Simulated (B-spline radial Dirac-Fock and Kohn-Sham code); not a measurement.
# Cm⁷⁷⁺: scattering cross sections and density moments

System: Cm⁷⁷⁺, configuration [Ar] 3d1.

Method: configuration-average Dirac-Fock orbitals. Computed with an atomic code on a B-spline grid.

```
Sum of ⟨r⟩                          : 1.606 bohr
Sum of ⟨r²⟩                         : 0.2052 bohr²
Sum of ⟨1/r⟩                        : 600.36 per bohr
Langevin diamagnetic susceptibility : -0.163 × 10⁻⁶ cm³/mol
Lamb shielding (α²/3)Σ⟨1/r⟩         : 10660 ppm
```

Coherent scattering is the Thomson cross section weighted by f₀², without anomalous dispersion; incoherent scattering is Klein-Nishina weighted by S. The Lamb formula is the non-relativistic shielding expression. Electron correlation is left out. A dash stands where the photon energy is too low for the impulse approximation behind that column.

| hν (keV) | coherent (b) | incoherent (b) | incoherent per electron (b) |
| --- | --- | --- | --- |
| 1 | 240.0 | – | – |
| 5 | 237.1 | – | – |
| 8.0478 | 232.3 | – | – |
| 10 | 228.3 | – | – |
| 50 | 104.6 | – | – |
| 100 | 46.68 | 5.075 | 0.267 |
| 200 | 16.68 | 5.680 | 0.299 |
| 500 | 3.555 | 4.910 | 0.258 |

Incoherent scattering overtakes coherent scattering between 200 and 500 keV.
